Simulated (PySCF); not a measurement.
From one molecule to another.

First species: C6H11FO2.
Z-matrix (Å and degrees, GFN2-xTB geometry), rows numbered from 1:
```
C 
C   1  1.5219
C   2  1.5239  1  111.71
O   3  1.3988  2  108.63  1  -173.71
C   4  1.4117  3  112.42  2  -178.66
C   5  1.5302  4  110.61  3    56.85
C   6  1.5268  5  106.79  4   -52.71
F   7  1.3619  6  110.65  5   172.34
O   7  1.3921  6  111.18  5    53.93
H   1  1.0878  2  110.62  3    62.76
H   1  1.0866  2  110.06  3  -177.14
H   1  1.0864  2  109.87  3   -57.23
H   2  1.0894  1  110.43  3   119.41
H   2  1.0903  1  111.13  3  -120.02
H   3  1.1141  2  110.89  1   -53.89
H   5  1.1023  4  109.72  3   -64.22
H   5  1.0905  4  105.99  3   177.85
H   6  1.0908  5  109.99  4    64.35
H   6  1.0886  5  111.45  4  -173.66
H   7  1.1099  6  111.08  5   -69.68
```

Second species: C₂H₆O₃S.
Numbering: `[CH3:1][O:2][S:3](=[O:4])[O:5][CH3:6]` (hydrogens: H7, H8, H9 on C1; H10, H11, H12 on C6)

Levels: PBE0/pcSseg-1 for HOMO energy, LUMO energy and HOMO–LUMO gap. Geometries: GFN2-xTB. Each species is one conformer at its optimised geometry, gas phase, non-relativistic unless stated. Electronic properties by PySCF.

Dipoles, sizes and rotational constants follow the conformer. The torsions of the flexible species, by atom-mapped SMILES:
- `[CH3:1][O:2][S:3](=[O:4])[O:5][CH3:6]`: C1–O2–S3–O4 -15°, O2–S3–O5–C6 -96°

The conformers of `CC[C@@H]1OCC[C@H](F)O1` aren't listed.

Values for the first species:

| Quantity | Value |
| --- | --- |
| HOMO energy | -7.96 eV |
| LUMO energy | 1.40 eV |
| HOMO–LUMO gap | 9.36 eV |

(1) Estimate the same properties for the second species, and the change in each.

## Answers

(1) 
```csv
property,first,second,second less first
HOMO energy,-7.96 eV,-8.24 eV,-0.28 eV
LUMO energy,1.40 eV,0.52 eV,-0.88 eV
HOMO–LUMO gap,9.36 eV,8.76 eV,-0.60 eV
```

Time and hardware: of two timed runs behind this (PBE0/pcSseg-1 NMR shielding; inputs of 12 to 20 atoms), the shorter took 11 s of wall time and the longer 72 s, on one thread (processor not recorded).
